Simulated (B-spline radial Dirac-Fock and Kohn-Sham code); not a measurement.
**Total and shell-resolved photoionisation of Cf⁷⁺**

System: Cf⁷⁺ in the configuration [Rn] 5f5.

Input of the calculation (task.json; shells as n, l, electrons):

```json
{"items": [{
  "Z": 98,
  "q": 7,
  "cfg": [[1, 0, 2], [2, 0, 2], [2, 1, 6], [3, 0, 2], [3, 1, 6], [3, 2, 10], [4, 0, 2], [4, 1, 6], [4, 2, 10], [4, 3, 14], [5, 0, 2], [5, 1, 6], [5, 2, 10], [5, 3, 5], [6, 0, 2], [6, 1, 6]],
  "A": 251,
  "rrms": 5.8435,
  "do": ["binding", "quiet", "photo", "scan"],
  "hv": [41.2, 42.1, 54.8, 77.6, 120.0, 204.0, 249.0, 331.0, 468.0, 2360.0, 2700.0, 4440.0, 6440.0, 8410.0, 9790.0, 12100.0, 19300.0, 25800.0, 26400.0, 47200.0, 50200.0, 73000.0, 93600.0, 118000.0]
}]}
```

Run with: `python xray_run.py task.json out`

Calculated with a radial finite-basis atomic code, using the independent-particle Dirac-Slater model, thresholds from Dirac-Fock.

Computed thresholds (eV): K 135054.2, L1 26140.7, L2 25228.5, L3 20026.9, M1 6891.6, M2 6477.4, M3 5249.2, M4 4608.9, M5 4372.2, N1 1943.3, N2 1752.3, N3 1419.0, N4 1118.0, N5 1058.1, N6 660.0, N7 644.1, O1 541.4, O2 461.3, O3 376.6, O4 255.4, O5 242.4, O6 112.6, O7 110.6, P1 162.4, P2 133.0, P3 114.2.

| photon energy (eV) | total (b) | K (%) | L (%) | M (%) | N (%) | O (%) | P (%) |
| --- | --- | --- | --- | --- | --- | --- | --- |
| 120 | 5.833e+06 | – | – | – | – | 94.5 | 5.5 |
| 204 | 391000 | – | – | – | – | 34.3 | 65.7 |
| 249 | 483400 | – | – | – | – | 62.9 | 37.1 |
| 331 | 543900 | – | – | – | – | 78.9 | 21.1 |
| 468 | 774600 | – | – | – | – | 90.7 | 9.3 |
| 2360 | 674100 | – | – | – | 85.6 | 13.4 | 1.0 |
| 2700 | 501600 | – | – | – | 85.0 | 13.9 | 1.1 |
| 4440 | 366700 | – | – | 56.2 | 36.3 | 6.9 | 0.7 |
| 6440 | 235800 | – | – | 71.9 | 22.8 | 4.8 | 0.5 |
| 8410 | 135100 | – | – | 74.5 | 20.5 | 4.5 | 0.5 |
| 9790 | 92500 | – | – | 74.4 | 20.4 | 4.6 | 0.6 |
| 12100 | 54180 | – | – | 74.3 | 20.3 | 4.7 | 0.7 |
| 19300 | 16420 | – | – | 74.0 | 20.2 | 4.9 | 0.8 |
| 25800 | 24970 | – | 69.1 | 22.9 | 6.2 | 1.6 | 0.3 |
| 26400 | 27170 | – | 73.2 | 19.8 | 5.4 | 1.4 | 0.2 |
| 47200 | 6162 | – | 74.4 | 18.9 | 5.2 | 1.3 | 0.3 |
| 50200 | 5246 | – | 74.4 | 18.8 | 5.2 | 1.3 | 0.3 |
| 73000 | 1957 | – | 74.7 | 18.6 | 5.1 | 1.3 | 0.3 |
| 93600 | 1010 | – | 74.8 | 18.5 | 5.1 | 1.3 | 0.3 |
| 118000 | 544.1 | – | 74.8 | 18.4 | 5.1 | 1.3 | 0.3 |

Run: 6.1 s of CPU time on 1 thread of Neoverse-V2 (shared host), peak memory 0.41 GiB.
